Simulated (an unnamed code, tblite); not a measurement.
Removing and adding an electron: Cu(AsH3)(OMe) (CH6AsCuO). Charge 0, multiplicity 1. Geometry: r2SCAN-D4/def2-SVP. The unnamed code, gas phase; energy differences of separate SCF runs; the oxidised species was run as a doublet alone; the reduced species was run as a doublet alone.

```xyz
10

Cu    0.467    0.124   -0.169
As    1.960    0.709    1.360
H     1.620    1.786    2.367
H     3.314    1.258    0.963
H     2.467   -0.306    2.362
O    -0.659   -0.326   -1.456
C    -1.980   -0.718   -1.365
H    -2.137   -1.655   -0.780
H    -2.400   -0.918   -2.376
H    -2.651    0.046   -0.905
```

The xTB rows come from tblite.

| level | −HOMO (eV) | vertical IE (eV) | −LUMO (eV) | vertical EA (eV) | HOMO–LUMO gap (eV) | IE − EA (eV) | remarks |
| --- | --- | --- | --- | --- | --- | --- | --- |
| GFN1-xTB | 10.19 | 13.00 | 7.13 | 3.96 | 3.07 | 9.05 | – |
| GFN2-xTB | 9.03 | 12.35 | 5.94 | 3.11 | 3.10 | 9.24 | – |
| PBE-D4/def2-TZVP | 4.44 | 7.64 | 1.48 | – | 2.96 | – | – |
| PBE-D4/def2-TZVPD | 4.56 | – | 1.67 | -0.25 | 2.89 | – | HOMO above zero (-1 doublet) |
| r2SCAN-D4/def2-TZVP | 4.62 | 7.58 | 1.30 | – | 3.32 | – | – |
| r2SCAN-D4/def2-TZVPD | 4.71 | – | 1.46 | -0.37 | 3.25 | – | HOMO above zero (-1 doublet) |
| PBE0-D4/def2-TZVP | 5.69 | 7.65 | 0.69 | – | 5.00 | – | – |
| PBE0-D4/def2-TZVPD | 5.79 | – | 0.93 | -0.38 | 4.86 | – | HOMO above zero (-1 doublet) |

   A HOMO above zero means that the electron is unbound at that level or that self-interaction error raises the level; the energy of removing that electron tells which. Raw xTB energy differences between charge states are shifted by several eV; the methods need an empirical correction for them. A negative affinity means that the extra electron isn't bound; its size then hangs on the basis.

Time and hardware: timed runs behind this (inputs of 10 atoms), on Arm Neoverse N1. For example: PBE-D4/def2-TZVPD single point in the unnamed code (2 runs), 4.8 to 17 s each on 4 threads; r2SCAN-D4/def2-TZVP single point in the unnamed code (2 runs), 8 to 32 s each on 4 threads; r2SCAN-D4/def2-TZVPD single point in the unnamed code (2 runs), 11 to 57 s each on 4 threads. Each time covers all that its run computed. The hosts were shared, and the unnamed code was a development build.
